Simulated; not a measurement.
The multiplicity was assumed; other spin states weren't computed. def2 core potentials replace the inner electrons of Hf.

B3LYP has the VWN-RPA correlation part, as in Gaussian. 

Z-matrix (Å, degrees):
```
O
Hf 1 1.9787
O 2 1.7841 1 107.12
O 2 1.9787 3 107.12 1 87.02
Hf 4 1.9787 2 97.71 3 -105.61
O 5 1.7841 4 107.12 2 -105.62
```
Charge 0, multiplicity 1.

Task: Predict the HOMO–LUMO gap, LUMO, vertical electron affinity (Delta-SCF), electron reorganisation energy (four-point) and adiabatic ionisation energy (no zero-point term) from B3LYP-D3(BJ)/def2-TZVP // r2SCAN-D4/def2-SVP.

Result: 
```yaml
HOMO–LUMO gap: 4.02 eV
LUMO: -3.09 eV
vertical electron affinity (Delta-SCF): 1.65 eV
electron reorganisation energy (four-point): 0.171 eV
adiabatic ionisation energy (no zero-point term): 8.96 eV
```
